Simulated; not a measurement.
Species: the protactinium ion Pa53+. Configuration: [Kr] 4d2.

Calculated with a radial shooting solver on a logarithmic mesh with Libxc functionals: Dirac Kohn-Sham, PBE, spin-unpolarised, spherical densities, finite nucleus; open shells fill j = l - 1/2 first; Fermi nuclear charge, rms radius 5.6995 fm.

Energy parts (hartree):
| part | energy |
|---|---|
| total | -25181.7428 |
| kinetic | 31064.7234 |
| electron-nucleus | -60716.9257 |
| Hartree | 4823.9584 |
| exchange-correlation | -353.4989 |

Orbitals (lengths in bohr, moments of r in powers of bohr; <r^-3> diverges for s and p1/2):
1s1/2: occ. 2; eigenvalue (hartree) -4243.399; <1/r> 120.1
2s1/2: occ. 2; eigenvalue (hartree) -873.9850; <1/r> 30.33
2p1/2: occ. 2; eigenvalue (hartree) -847.0966; <1/r> 30.30
2p3/2: occ. 4; eigenvalue (hartree) -713.7223; <r^-3> 34010; <1/r> 22.52
3s1/2: occ. 2; eigenvalue (hartree) -293.9804; <1/r> 11.20
3p1/2: occ. 2; eigenvalue (hartree) -281.9508; <1/r> 11.11
3p3/2: occ. 4; eigenvalue (hartree) -250.3806; <r^-3> 8698; <1/r> 9.065
3d3/2: occ. 4; eigenvalue (hartree) -231.5280; <r^-3> 1545; <1/r> 8.944
3d5/2: occ. 6; eigenvalue (hartree) -225.0183; <r^-3> 1199; <1/r> 8.527
4s1/2: occ. 2; eigenvalue (hartree) -137.3750; <1/r> 5.310
4p1/2: occ. 2; eigenvalue (hartree) -132.0090; <1/r> 5.232
4p3/2: occ. 4; eigenvalue (hartree) -121.5914; <r^-3> 2978; <1/r> 4.527
4d3/2: occ. 2; eigenvalue (hartree) -113.3503; <r^-3> 527.0; <1/r> 4.407
4d5/2: occ. 0; eigenvalue (hartree) -111.1976; <r^-3> 403.3; <1/r> 4.262

The highest occupied level is 4d3/2 at -3084.4 eV. The electron density at the nucleus is 5.727e+06 e/bohr^3. Summed over all electrons, <r^2> = 1.526 bohr^2, which gives a Langevin (diamagnetic) susceptibility term of -1.21 x 10^-6 cm^3/mol.

Cost: the calculation behind this took 0.1 s (wall time) on one thread (processor not recorded).
